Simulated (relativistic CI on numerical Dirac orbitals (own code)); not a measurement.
## Calculated levels, Fm⁶³⁺

Computed by Dirac-Coulomb-Breit CI, orbitals from a KLI potential per configuration, model QED, unscaled Slater integrals (own radial code, finite nucleus).

Configuration list (outside the closed core [Ar] 3d10): 4s2 4p6 4d, 4s2 4p6 4f, 4s2 4p5 4d2, 4s2 4p5 4d 4f, 4s 4p6 4d2, 4s 4p6 4d 4f, 4s2 4p6 5s, 4s2 4p6 5p, 4p6 4d3, 4p5 4d4, 4p5 4d3 4f, 4s 4p6 4f2, 4s 4p5 4f3, 4p6 4f3. Double excitations out of closed p, d and f shells are left out; levels of such configurations are missing from the list, as are those of other unlisted configurations, and high levels can miss mixing partners.

The lowest level is 4s2 4p6 4d 2D_3/2, with 100 % of that term; Hund's rules for 4s2 4p6 4d give 2D with J = 3/2, in agreement.

```csv
No.,Configuration,Term,J,E (eV),%,Landé g,jj configuration (%)
1,4s2 4p6 4d,2D,3/2,0.000,100,0.789,4d3/2 (100)
2,4s2 4p6 4d,2D,5/2,92.927,100,1.190,4d5/2 (100)
3,4p5 4d2(3F),4D°,3/2,251.316,35,0.947,4p3/2^3 4d3/2^2 (99)
4,4p5 4d2(3F),4D°,1/2,254.525,78,0.171,4p3/2^3 4d3/2^2 (97)
5,4p5 4d2(3F),4F°,5/2,257.237,32,1.001,4p3/2^3 4d3/2^2 (99)
6,4p5 4d2(3F),2G°,7/2,258.734,35,1.016,4p3/2^3 4d3/2^2 (100)
7,4p5 4d2(1S),2P°,3/2,272.644,35,1.315,4p3/2^3 4d3/2^2 (99)
8,4p5 4d2(3F),4D°,5/2,339.420,47,1.271,4p3/2^3 4d3/2 4d5/2 (99)
9,4p5 4d2(3F),4G°,9/2,343.947,69,1.165,4p3/2^3 4d3/2 4d5/2 (100)
10,4p5 4d2(3F),4F°,7/2,345.596,42,1.242,4p3/2^3 4d3/2 4d5/2 (98)
11,4p5 4d2(3F),4D°,3/2,348.990,47,1.096,4p3/2^3 4d3/2 4d5/2 (98)
12,4p5 4d2(3P),4P°,5/2,349.539,37,1.200,4p3/2^3 4d3/2 4d5/2 (99)
13,4p5 4d2(1G),2H°,11/2,351.026,74,1.127,4p3/2^3 4d3/2 4d5/2 (99)
14,4p5 4d2(3F),2G°,7/2,352.012,45,1.067,4p3/2^3 4d3/2 4d5/2 (99)
15,4p5 4d2(3P),2S°,1/2,355.591,35,1.624,4p3/2^3 4d3/2 4d5/2 (100)
16,4p5 4d2(1G),2F°,7/2,359.606,33,1.125,4p3/2^3 4d3/2 4d5/2 (99)
17,4p5 4d2(3P),4D°,5/2,360.112,46,1.233,4p3/2^3 4d3/2 4d5/2 (99)
18,4p5 4d2(3P),4S°,3/2,362.455,37,1.460,4p3/2^3 4d3/2 4d5/2 (99)
19,4p5 4d2(1G),2G°,9/2,363.534,65,1.091,4p3/2^3 4d3/2 4d5/2 (100)
20,4p5 4d2(1G),2F°,5/2,369.278,51,0.878,4p3/2^3 4d3/2 4d5/2 (62)
21,4p5 4d2(3F),2D°,3/2,383.252,45,0.865,4p3/2^3 4d3/2 4d5/2 (98)
22,4p5 4d2(3P),2P°,1/2,391.864,74,0.632,4p3/2^3 4d3/2 4d5/2 (96)
23,4s2 4p6 4f,2F°,5/2,419.362,61,0.866,4f5/2 (61)
24,4s2 4p6 4f,2F°,7/2,420.991,77,1.159,4f7/2 (77)
25,4p5 4d2(3F),4G°,11/2,436.306,74,1.216,4p3/2^3 4d5/2^2 (99)
26,4p5 4d2(1D),2D°,5/2,441.090,53,1.206,4p3/2^3 4d5/2^2 (100)
27,4p5 4d2(3F),4F°,9/2,443.932,51,1.201,4p3/2^3 4d5/2^2 (100)
28,4p5 4d2(1D),2F°,7/2,449.504,46,1.230,4p3/2^3 4d5/2^2 (90)
29,4p5 4d2(1D),2P°,1/2,450.388,59,1.103,4p3/2^3 4d5/2^2 (100)
30,4p5 4d2(1S),2P°,3/2,465.650,56,1.280,4p3/2^3 4d5/2^2 (100)
31,4p5 4d2(3F),2F°,7/2,470.141,40,1.148,4p3/2^3 4d5/2^2 (85)
32,4p5 4d2(3P),2P°,3/2,481.115,55,1.279,4p3/2^3 4d5/2^2 (97)
33,4p5 4d2(3F),2D°,5/2,484.213,56,1.161,4p3/2^3 4d5/2^2 (97)
34,4s2 4p5 4d 4f,4G,5/2,632.828,84,0.620,4p3/2^3 4d3/2 4f5/2 (99)
35,4s2 4p5 4d 4f,2I,11/2,644.087,47,0.965,4p3/2^3 4d3/2 4f5/2 (100)
36,4s2 4p5 4d 4f,4G,7/2,644.797,38,0.883,4p3/2^3 4d3/2 4f5/2 (95)
37,4s2 4p5 4d 4f,4F,3/2,647.622,35,0.843,4p3/2^3 4d3/2 4f5/2 (99)
38,4s2 4p5 4d 4f,4D,1/2,648.558,64,0.299,4p3/2^3 4d3/2 4f5/2 (98)
39,4s2 4p5 4d 4f,4H,9/2,650.001,31,0.917,4p3/2^3 4d3/2 4f5/2 (100)
40,4s2 4p5 4d 4f,2D,5/2,650.033,29,1.021,4p3/2^3 4d3/2 4f5/2 (97)
41,4s2 4p5 4d 4f,2F,7/2,653.465,31,1.020,4p3/2^3 4d3/2 4f5/2 (99)
42,4s2 4p5 4d 4f,4F,3/2,656.922,68,0.601,4p3/2^3 4d3/2 4f5/2 (92)
43,4s2 4p5 4d 4f,4F,5/2,658.525,35,0.916,4p3/2^3 4d3/2 4f5/2 (94)
44,4s2 4p5 4d 4f,2H,9/2,663.856,38,0.992,4p3/2^3 4d3/2 4f5/2 (97)
45,4s2 4p5 4d 4f,4G,7/2,665.607,32,0.960,4p3/2^3 4d3/2 4f5/2 (96)
```

Energies count from the lowest computed level; ° marks odd parity. Percentages are summed over parent terms; the parents shown are those of the largest component, closed shells are left out there. Filled j subshells are mostly left out of the jj labels.

The mean weight of the leading LS term, summed over parents, in these 45 levels is 52 %, and that of the leading jj configuration (from the same eigenvectors) 96 %, so jj coupling describes them better and the LS labels are nominal.

At this charge energies of transitions that change n are usually good to better than 1 %, and those within a shell (Δn = 0) to a few per cent.

LS names give the leading component of a level, which can be under half, so a name can repeat, a term be missing and a line seem to break the LS rules.

Time and hardware: the run behind this took 2.4 s of wall time on one thread of Arm Neoverse N1. The host was shared with other jobs.
